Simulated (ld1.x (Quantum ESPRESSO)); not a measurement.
# Logarithmic derivatives: V, PAW

- Element: V
- Generator: ld1.x (Quantum ESPRESSO) 7.5
- Type: PAW
- Functional: PBE
- Relativity: scalar-relativistic
- Frozen core: [Ne]
- Valence charge: 13
- Reference configuration: 3s2 3p6 3d3 4s2 4p0
- Partial waves: 3s (bound): rcut 1.25, rcutus 1.35 bohr; 4s (bound): rcut 1.25, rcutus 1.35 bohr; 3p (bound): rcut 1.60, rcutus 2.15 bohr; 4p (bound, empty): rcut 1.60, rcutus 2.15 bohr; 3d (bound): rcut 1.45, rcutus 1.80 bohr; 3d channel at 1.55 Ry: rcut 1.45, rcutus 1.80 bohr
- Local potential: all-electron potential smoothed inside 1.40 bohr (lloc = -2)
- Core correction: a·sin(br)/r model core inside 0.60 bohr
- Augmentation charge: BESSEL, radius 1.10 bohr

The phase is arctan(r·u′/u) with u = r·R(r), unwrapped; energies in Ry, scanned from -7 to 5 Ry. A pole is an energy at which the radial function vanishes at the test radius. The pseudo phase is shifted by a multiple of π to meet the all-electron one at the reference energy, and phase errors are pseudo minus all-electron; the curves can meet again beyond the range given. Levels narrower than the energy grid can be missing from the lists of poles.

```
channel  radius (bohr)  reference energy (Ry)  poles, all-electron  poles, pseudo  unbroken range about the reference energy with phases within 0.05 rad  phase error 1 Ry above the reference energy (rad)
      s           2.36                  -0.35          -5.12, 3.27    -5.12, 3.26                                                        the whole range                                             -0.000
      p           2.36                  -0.11          -3.14, 4.31    -3.15, 3.01                                                              below 0.7                                             -0.083
      d           2.36                  -0.38                -0.03          -0.03                                                        the whole range                                             +0.000
```

Phases in the d channel:

| E (Ry) | all-electron | pseudo |
| --- | --- | --- |
| -7.00 | 1.411 | 1.411 |
| -6.74 | 1.408 | 1.408 |
| -6.48 | 1.405 | 1.405 |
| -6.22 | 1.402 | 1.402 |
| -5.96 | 1.398 | 1.398 |
| -5.70 | 1.394 | 1.394 |
| -5.44 | 1.390 | 1.390 |
| -5.18 | 1.385 | 1.385 |
| -4.92 | 1.381 | 1.381 |
| -4.66 | 1.375 | 1.375 |
| -4.40 | 1.369 | 1.369 |
| -4.14 | 1.363 | 1.363 |
| -3.88 | 1.356 | 1.356 |
| -3.62 | 1.348 | 1.348 |
| -3.36 | 1.340 | 1.340 |
| -3.10 | 1.330 | 1.330 |
| -2.84 | 1.318 | 1.318 |
| -2.58 | 1.304 | 1.304 |
| -2.32 | 1.288 | 1.288 |
| -2.06 | 1.268 | 1.268 |
| -1.80 | 1.241 | 1.241 |
| -1.54 | 1.205 | 1.205 |
| -1.28 | 1.149 | 1.149 |
| -1.02 | 1.049 | 1.049 |
| -0.76 | 0.799 | 0.799 |
| -0.50 | -0.260 | -0.260 |
| -0.24 | -1.341 | -1.341 |
| 0.02 | -1.603 | -1.603 |
| 0.28 | -1.718 | -1.718 |
| 0.54 | -1.795 | -1.795 |
| 0.80 | -1.863 | -1.863 |
| 1.06 | -1.934 | -1.934 |
| 1.32 | -2.019 | -2.019 |
| 1.58 | -2.135 | -2.135 |
| 1.84 | -2.308 | -2.308 |
| 2.10 | -2.587 | -2.587 |
| 2.36 | -3.024 | -3.024 |
| 2.62 | -3.539 | -3.538 |
| 2.88 | -3.932 | -3.931 |
| 3.14 | -4.174 | -4.173 |
| 3.40 | -4.323 | -4.322 |
| 3.66 | -4.422 | -4.421 |
| 3.92 | -4.491 | -4.490 |
| 4.18 | -4.543 | -4.542 |
| 4.44 | -4.584 | -4.582 |
| 4.70 | -4.617 | -4.615 |
| 4.96 | -4.644 | -4.643 |

The calculation behind this took 3 s of wall time on one thread (processor not recorded).
